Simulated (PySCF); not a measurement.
Below is a simulated gas-phase C 1s photoelectron spectrum of BEt2(OMe) (`CCB(CC)OC`).

Every computed line was given a Gaussian of 0.8 eV full width at half maximum and an area set by the number of equivalent atoms; the highest printed point is 100. Theory: delta-SCF UKS SCAN, pcX-2 on the ionised atom, pcseg-1 elsewhere, spin-free X2C in PySCF 2.14.0.

| binding energy (eV) | intensity |
| --- | --- |
| 288.8 | 0 |
| 288.9 | 1 |
| 289.0 | 1 |
| 289.1 | 3 |
| 289.2 | 6 |
| 289.3 | 11 |
| 289.4 | 19 |
| 289.5 | 30 |
| 289.6 | 43 |
| 289.7 | 57 |
| 289.8 | 71 |
| 289.9 | 84 |
| 290.0 | 93 |
| 290.1 | 98 |
| 290.2 | 100 |
| 290.3 | 98 |
| 290.4 | 91 |
| 290.5 | 81 |
| 290.6 | 69 |
| 290.7 | 54 |
| 290.8 | 40 |
| 290.9 | 27 |
| 291.0 | 17 |
| 291.1 | 10 |
| 291.2 | 6 |
| 291.3 | 3 |
| 291.4 | 2 |
| 291.5 | 3 |
| 291.6 | 5 |
| 291.7 | 8 |
| 291.8 | 12 |
| 291.9 | 17 |
| 292.0 | 23 |
| 292.1 | 28 |
| 292.2 | 32 |
| 292.3 | 33 |
| 292.4 | 31 |
| 292.5 | 27 |
| 292.6 | 21 |
| 292.7 | 15 |
| 292.8 | 10 |
| 292.9 | 6 |
| 293.0 | 4 |
| 293.1 | 2 |
| 293.2 | 1 |
| 293.3 | 0 |
| 293.4 | 0 |

How many maxima does the curve show, and how many computed lines lie under it?

The curve has 2 maxima (at 290.2 and 292.3 eV). Under it lie 3 lines from 3 inequivalent carbon sites. At this width some lines have no maximum of their own.

Decompose the envelope and assign each component. Bonds: B1–C2, B1–C9, B1–O16, C2–C3, C9–C10, O16–C17. Hydrogens: H4, H5 on C2; H6, H7, H8 on C3; H11, H12 on C9; H13, H14, H15 on C10; H18, H19, H20 on C17.

```json
{"position (eV)": "289.94", "relative area": "2", "line": "C 1s", "atoms": "C2/C9", "environment": "carbon bonded to B, C and 2 H"}
{"position (eV)": "290.44", "relative area": "2", "line": "C 1s", "atoms": "C3/C10", "environment": "carbon bonded to C and 3 H"}
{"position (eV)": "292.28", "relative area": "1", "line": "C 1s", "atoms": "C17", "environment": "carbon bonded to O and 3 H"}
```

What are the centre and the root-mean-square width of the whole band?

The area-weighted mean of the lines is 290.61 eV. Their own spread about it is 0.87 eV (rms) and each Gaussian has σ = 0.8/2.355 = 0.34 eV; the variances add, which gives 0.93 eV.

Lowest listed C 1s: C2/C9, bonded to C, 2 H and B. Highest, 2.34 eV above it: C17, bonded to O and 3 H. The widest gap between neighbouring values is 1.84 eV, between 290.44 and 292.28 eV.

No satellites, vibrations or lifetime broadening are included. One atom of each set of topologically equivalent atoms was ionised and stands for the set; in this conformer not all members are related by symmetry, and their own values weren't computed. The structure is a single PBE0-D3(BJ)/def2-SVP conformer in the gas phase; no vibrational or solvent corrections.

On one thread, Arm Neoverse V1 (aarch64), shared host with 64 logical CPUs at a one-minute load of 36, this took 68 s wall and 0.82 GiB of memory at its peak.
